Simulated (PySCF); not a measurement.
Someone proposes this structure and relaxes it. C2H4S2 (intended: SMILES C=CSS), bond C2-H7 stretched by 1.4 A.

```xyz
8

C     -1.4866    -0.0732    -0.0466
C     -0.2601    -0.2897     0.4273
S      0.7354     1.0683     1.0422
S      1.6454     1.3810    -0.8571
H     -1.9016     0.9294    -0.0733
H     -2.0826    -0.9027    -0.4129
H      0.6608    -2.5974     0.4831
H      2.6892     0.4842    -0.5626
```
Charge 0, spin multiplicity 1.

Method: PBE-D3(BJ)/def2-SVP, restricted, density fitting in PySCF 2.14.0.

After 18 energy evaluations the energy has fallen by 110.4 kcal/mol and the intended bonds are there. Against the start: Newly counted as bonds: C2–H7 (2.49 → 1.10 Å). The end point (C1): minimum.

Final geometry:
Distances (Å): C1–C2 1.347, C1–H5 1.102, C1–H6 1.101, C2–S3 1.773, C2–H7 1.104, S3–S4 2.096, S4–H8 1.370; angles (°): C2–C1–H5 122.0, C2–C1–H6 120.2, H5–C1–H6 117.8, C1–C2–S3 122.2, C1–C2–H7 122.5, S3–C2–H7 115.2, C2–S3–S4 102.6, S3–S4–H8 97.6.

Bonds are judged by distance (1.2 times the sum of covalent radii, 1.32 for bridging hydrogen, 1.5 where pieces are held stiffly; atoms across a flat four-ring of two O, N, S or halogen bridges, and doubly bridged s-block atoms, are not joined).
